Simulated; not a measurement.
Species: Pa7+. Configuration: [Hg] 6p4.

Method: scalar-relativistic Kohn-Sham, BLYP, spin-polarised, spherical densities, finite nucleus; open shells are filled with parallel spins first (spin-orbit coupling, left out, can overturn this in heavy ions); Fermi nuclear charge, rms radius 5.6995 fm; computed with a radial shooting solver on a logarithmic mesh with Libxc functionals.

Energy parts (eV):
total: -739650.64
kinetic: 864993.39
electron-nucleus: -1860661.92
Hartree: 268553.76
exchange-correlation: -12535.86

Orbitals (lengths in bohr, moments of r in powers of bohr; <r^-3> diverges for s and p1/2; r(max) is where P^2 peaks; r(90%) holds 90 % of the orbital's charge):
| orbital | occ. | eigenvalue (eV) | r(90%) | <r> | <r^-3> | r(max) |
|---|---|---|---|---|---|---|
| 1s up | 1 | -112985.5 | 0.0257 | 0.01388 | - | 0.008290 |
| 1s down | 1 | -112985.3 | 0.0257 | 0.01388 | - | 0.008290 |
| 2s up | 1 | -21111.29 | 0.0910 | 0.05827 | - | 0.04913 |
| 2s down | 1 | -21111.24 | 0.0910 | 0.05827 | - | 0.04913 |
| 2p up | 3 | -17631.50 | 0.0885 | 0.05412 | 45350 | 0.04184 |
| 2p down | 3 | -17631.41 | 0.0885 | 0.05412 | 45350 | 0.04184 |
| 3s up | 1 | -5375.652 | 0.221 | 0.1503 | - | 0.1390 |
| 3s down | 1 | -5375.587 | 0.221 | 0.1503 | - | 0.1390 |
| 3p up | 3 | -4406.332 | 0.231 | 0.1543 | 10950 | 0.1414 |
| 3p down | 3 | -4406.259 | 0.231 | 0.1543 | 10950 | 0.1414 |
| 3d up | 5 | -3547.940 | 0.217 | 0.1402 | 1229 | 0.1155 |
| 3d down | 5 | -3547.870 | 0.217 | 0.1402 | 1229 | 0.1155 |
| 4s up | 1 | -1424.343 | 0.466 | 0.3260 | - | 0.3096 |
| 4s down | 1 | -1424.235 | 0.466 | 0.3260 | - | 0.3096 |
| 4p up | 3 | -1107.303 | 0.506 | 0.3506 | 2862 | 0.3303 |
| 4p down | 3 | -1107.190 | 0.506 | 0.3506 | 2862 | 0.3303 |
| 4d up | 5 | -782.4309 | 0.539 | 0.3641 | 292.1 | 0.3336 |
| 4d down | 5 | -782.3074 | 0.539 | 0.3641 | 292.1 | 0.3336 |
| 4f up | 7 | -436.3686 | 0.562 | 0.3619 | 64.84 | 0.2906 |
| 4f down | 7 | -436.2397 | 0.562 | 0.3619 | 64.85 | 0.2906 |
| 5s up | 1 | -380.6315 | 0.960 | 0.6804 | - | 0.6456 |
| 5s down | 1 | -380.3575 | 0.960 | 0.6804 | - | 0.6457 |
| 5p up | 3 | -282.7413 | 1.09 | 0.7642 | 673.1 | 0.7163 |
| 5p down | 3 | -282.4673 | 1.09 | 0.7638 | 673.3 | 0.7165 |
| 5d up | 5 | -177.8502 | 1.30 | 0.8936 | 56.40 | 0.8108 |
| 5d down | 5 | -177.4303 | 1.29 | 0.8912 | 56.66 | 0.8105 |
| 6s up | 1 | -124.0879 | 1.99 | 1.421 | - | 1.345 |
| 6s down | 1 | -122.3980 | 1.98 | 1.416 | - | 1.338 |
| 6p up | 3 | -96.6933 | 2.31 | 1.646 | 146.7 | 1.552 |
| 6p down | 1 | -94.8069 | 2.32 | 1.648 | 147.1 | 1.548 |
| 5f up | 0 | -81.7971 | 1.90 | 1.249 | 6.803 | 1.045 |
| 5f down | 0 | -80.6956 | 1.88 | 1.238 | 6.983 | 1.036 |
| 7s up | 0 | -58.8379 | 3.65 | 2.652 | - | 2.624 |
| 7s down | 0 | -58.1937 | 3.68 | 2.678 | - | 2.645 |

The highest occupied level is 6p down at -94.807 eV. For comparison, the ionisation energy in NIST's Atomic Spectra Database is 99 eV (theoretical). In exact Kohn-Sham theory the highest level is minus the ionisation energy, but local and semilocal functionals leave it too shallow, through self-interaction and a potential that decays too fast; potentials with the right tail come closer. The density falls to 0.001 e/bohr^3 at r = 3.10 bohr. Summed over all electrons, <r^2> = 35.70 bohr^2, which gives a Langevin (diamagnetic) susceptibility term of -28.3 x 10^-6 cm^3/mol. The electron density at the nucleus is 6.301e+06 e/bohr^3 (large components only).

Time and hardware: the calculation behind this took 0.33 s of wall time on one thread (processor not recorded).
